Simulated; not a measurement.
Reaction (redistribution): `[NH2][SbH2]` + `C[O][InH][O]C` → `C[O][SbH][NH2]` + `C[O][InH2]`

Gas-phase electronic energies from the program, PBE0-D4/def2-TZVP geometries. CBS: MP2 limit from def2 TZ/QZ plus the TZ coupled-cluster correction, frozen cores. DFT in def2-TZVPP. B3LYP here is the variant with VWN-RPA as its local correlation; programs differ in this. def2 core potentials past Kr. For In, Sb outer-core shells are correlated without core-valence functions, which leaves a few kJ/mol of doubt a bond. One conformer a species, not always the lowest.

Problem. Is it downhill or uphill in electronic energy at CCSD(T)/CBS, and by how much? (An estimate is asked.)

Solution. The program gave: Nearly level: ΔE = -1.4 kJ/mol.

Problem. What do these levels give: PBE-D4, B3LYP-D4, ωB97M-V, B2PLYP, MP2/def2-TZVPP, MP2/def2-QZVPP? (An estimate is asked.)

Solution. Computed: PBE-D4 -7.5, B3LYP-D4 -7.2, ωB97M-V -6.4, B2PLYP -2.8, MP2/def2-TZVPP -0.8, MP2/def2-QZVPP -2.8 kJ/mol.

Largest T1 diagnostic among the species: 0.017.

Wall times of runs on species here (6 to 12 atoms): PBE-D4/def2-TZVPP single point (4 runs), 1.2 to 3.1 s each; CCSD(T)/def2-TZVPP single point (4 runs), 15 s to 6.9 min each. They ran on 2 to 4 threads of various Arm Neoverse and Intel Xeon processors. The hosts were shared, so the times are rough. The program was a development build.
